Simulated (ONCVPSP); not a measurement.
## Varying the ONCV potential for V (Z = 23)

Base potential:

| Property | Result |
| --- | --- |
| Element | vanadium (V) |
| Generator | ONCVPSP 4.0.1 |
| Type | optimised norm-conserving Vanderbilt (ONCV) |
| Functional | PBEsol |
| Relativity | fully relativistic |
| Frozen core | [Ne] |
| Valence charge | 13 |
| Reference configuration | 3s2 3p6 3d3 4s2 |
| Partial waves | 3s+4s: rc 1.70 bohr, ncon 3, nbas 8, qcut 8.1 1/bohr, 2 projectors; 3p: rc 1.55 bohr, ncon 4, nbas 7, qcut 10.8 1/bohr, 2 projectors, debl 1.6 Ha; 3d: rc 1.55 bohr, ncon 4, nbas 8, qcut 8.9 1/bohr, local |
| Local potential | the d channel |
| Core correction | Teter function, parameters optimised by the program |

Open shells are filled in proportion to 2j + 1.

In the p channel the program set the typed energies aside and used -1.605, 0.250 Ha (j = l + 1/2; the other j can differ).

Cutoffs, loose and tight: the cutoffs (Ha) at which the residual kinetic energy of the hardest occupied pseudo-wave falls to 1 and 0.1 mHa per electron. They do not see the model core or the augmentation charge, which bear on the density cutoff. Test errors are all-electron minus pseudo excitation energies from the reference, over the configurations 3s2 3p6 3d3 4s1; 3s2 3p6 3d3 4s0; 3s2 3p6 3d2 4s0; 3s2 3p6 3d2 4s2 4p1. A dash means not determined; rows that change the core or the reference have their own tests.

A true bound ghost makes a file unfit for plane-wave use even where its test errors are small: the radial tests pick states by their node count and pass the ghost by.

```tsv
change	outcome	cutoff, loose	cutoff, tight	bound ghosts	GHOST(+) flags above zero	largest test error (meV)
base	generated, projector energies reset by the program	33 Ha	38 Ha	s	none	-433
d: rc 1.06	generated, projector energies reset by the program	185 Ha	218 Ha	none	none	-550
d: rc 1.22	generated, projector energies reset by the program	79 Ha	154 Ha	none	s	-517
d: rc 1.34	generated, projector energies reset by the program	39 Ha	119 Ha	none	s	-503
d: rc 1.42	generated, projector energies reset by the program	36 Ha	73 Ha	s	none	-495
d: rc 1.64	failed: test_data: rc < rc(lloc) for l = 1. Not allowed.	–	–	–	–	–
d: rc 1.74	failed: test_data: rc < rc(lloc) for l = 0. Not allowed.	–	–	–	–	–
d: rc 1.88	failed: test_data: rc < rc(lloc) for l = 0. Not allowed.	–	–	–	–	–
d: rc 1.98	failed: test_data: rc < rc(lloc) for l = 0. Not allowed.	–	–	–	–	–
d: rc 2.1	failed: test_data: rc < rc(lloc) for l = 0. Not allowed.	–	–	–	–	–
d: rc 2.28	failed: test_data: rc < rc(lloc) for l = 0. Not allowed.	–	–	–	–	–
```

Reading the sweep of the d radius (base included, trends over the rows without a ghost): Bound ghosts are found at 1.42, 1.55 bohr. The generation fails at 1.64, 1.74, 1.88, 1.98, 2.1, 2.28 bohr.
